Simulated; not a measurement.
Trial structure: [SiF3Cl2]−, start shape: square pyramidal, F at the apex, trans Cl/F, Cl/F.

```xyz
6

Si     0.0709     0.0709    -0.0154
F      0.0709     0.0709     1.6080
F      1.6589     0.0709    -0.3529
F      0.0709     1.6589    -0.3529
Cl    -1.9424     0.0709    -0.4434
Cl     0.0709    -1.9424    -0.4434
```
Charge -1, spin multiplicity 1.

Calculation: PBE-D3(BJ)/def2-TZVPD, restricted as run.

After 6 energy evaluations the energy has fallen by 8.39 kcal/mol and the intended bonds are there, in a shape that is square pyramidal, F at the apex, trans Cl/F, Cl/F. The end point (Cs): first-order saddle, 74i cm⁻¹. The lowest imaginary mode moves mainly F4, F3, Cl6, Cl5. The symmetry of the start probably held the run here.
Displaced along the imaginary mode, the structure relaxes by a further 2.68 kcal/mol and now the bonds are those of the previous point, in a shape that is trigonal bipyramidal, trans Cl/F (now against before: Cl–Si 2.14/2.26 against 2.20 Å; sorted bond angles differing by up to 35°). The end point (Cs): minimum.

Final distances Si1–F2 1.634 Å, Si1–F3 1.634 Å, Si1–F4 1.671 Å, Si1–Cl5 2.137 Å, Si1–Cl6 2.257 Å; angles at Si1 88, 88, 90, 90, 92, 92, 119, 120, 120, 180°.

Another start of this set ends 2.28 kcal/mol lower at this level (trigonal bipyramidal, trans Cl/Cl; that end against this one: Cl–Si 2.24 against 2.14/2.26 Å; F–Si 1.62 against 1.63/1.67 Å; Cl–Si–Cl 180 against 90°; D3h). Bonds are judged by distance (1.2 times the sum of covalent radii, 1.32 for bridging hydrogen, 1.5 where pieces are held stiffly; atoms across a flat four-ring of two O, N, S or halogen bridges, and doubly bridged s-block atoms, are not joined).
